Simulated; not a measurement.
Reactions of C$_{2}$H$_{7}$BO$_{2}$S (`COB(S)OC`).

Calculated with an electronic-structure code (gas phase, PBE0-D4/def2-TZVP geometries, no zero-point term in ΔE). CBS: MP2 limit from def2 TZ/QZ plus the TZ coupled-cluster correction, frozen cores. This one scheme is used for every species. Functionals use def2-TZVPP. B3LYP here is the variant with VWN-RPA as its local correlation; programs differ in this. Triplets are unrestricted, without spin–orbit coupling. Elements past krypton have def2 core potentials. For Br, Ga, W outer-core shells are correlated without core-valence functions, which leaves a few kJ/mol of doubt a bond. Scalar relativity is left out up to krypton. One conformer a species, not always the lowest.

```tsv
reaction	PBE-D4 (eV)	MP2/CBS(def2) (eV)	B3LYP-D4 (eV)	r2SCAN-D4 (eV)	CCSD(T)/CBS(def2) (eV)
`COB(S)OC` + CH₃OH → trimethyl borate + H₂S	-0.55	-0.60	-0.69	-0.64	-0.66
`COB(S)OC` + H₂O → `COB(O)S` + CH₃OH	0.02	0.09	0.04	0.03	0.08
`COB(S)OC` + `[OH][W]([OH])([OH])([OH])=[S]` → `C[O][W]([OH])([OH])([OH])=[S]` + `COB(O)S`	-0.22	-0.22	-0.20	-0.20	-0.20
`COB(S)OC` → `[CH2]` (triplet) + `COB(O)S`	4.04	4.04	3.95	3.74	3.96
`COB(S)OC` + HBr → `COB(Br)OC` + H₂S	-0.13	-0.21	-0.16	-0.14	-0.19
`COB(S)OC` + H₂S → `COB(S)S` + CH₃OH	0.55	0.59	0.68	0.64	0.65
`COB(S)OC` + `[OH][Ga]([OH])[OH]` → `C[O][Ga]([OH])[OH]` + `COB(O)S`	0.08	0.11	0.09	0.09	0.10
`COB(S)OC` + NH₃ → `COB(N)S` + CH₃OH	0.32	0.36	0.36	0.37	0.37
`COB(S)OC` → `COBS` + `C=O`	2.31	2.46	2.30	2.45	2.37
`COB(S)OC` + H₂O → `COB(O)OC` + H₂S	-0.53	-0.53	-0.65	-0.62	-0.59
```

Largest T1 diagnostic: 0.022, for `[OH][W]([OH])([OH])([OH])=[S]`.

Wall times of runs on species here (2 to 16 atoms): PBE0-D4/def2-TZVPP single point (19 runs), 0.2 to 8.5 s each on 2 to 4 threads, plus one NVIDIA H100 GPU for 5 of the runs; PBE0-D4/def2-TZVP vibrational analysis (15 runs), 0.8 s to 3.2 min each on 2 to 4 threads, plus one NVIDIA H100 GPU for 4 of the runs. They ran on various AMD EPYC, Arm Neoverse and Intel Xeon processors (where recorded). Some hosts and some GPUs were shared, and the program was a development build.
